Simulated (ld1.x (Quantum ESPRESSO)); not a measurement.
## Building the TM potential for barium (PBEsol, scalar-relativistic).

ld1.x (Quantum ESPRESSO) 7.5 input, shortened:

```
&input
   title='Ba', zed=56., rel=1, dft='PBESOL', iswitch=3,
   config='[Xe] 5d0 6s2 6p0'
 /
 &inputp
   pseudotype=2, tm=.true., lloc=-1, rcloc=2.95,
   nlcc=.true., new_core_ps=.true., rcore=1.05
 /
3
6S  1  0   2.00   0.00  1.90  1.90  0.0
5P  2  1   6.00   0.00  2.35  2.35  0.0
5D  3  2   0.00   0.00  3.50  3.50  0.0
 &test
   configts(1)='5p6 5d0 6s2 6p0'
 /
```

Q: Does this generation succeed?

A: No. ld1.x (Quantum ESPRESSO) 7.5 stopped with "run_pseudo: Errors in PS-KS equation": the pseudo-atom solver did not find the valence states with the expected number of nodes, which is the usual sign of a ghost state. The 6s radius of 1.90 bohr lies inside the outermost node of the all-electron wave at 1.97 bohr. Before that it printed "Warning: n=1, l=0 expected 0 nodes, found 3".

The calculation behind this lasted 0.44 s of wall time on one thread (processor not recorded).
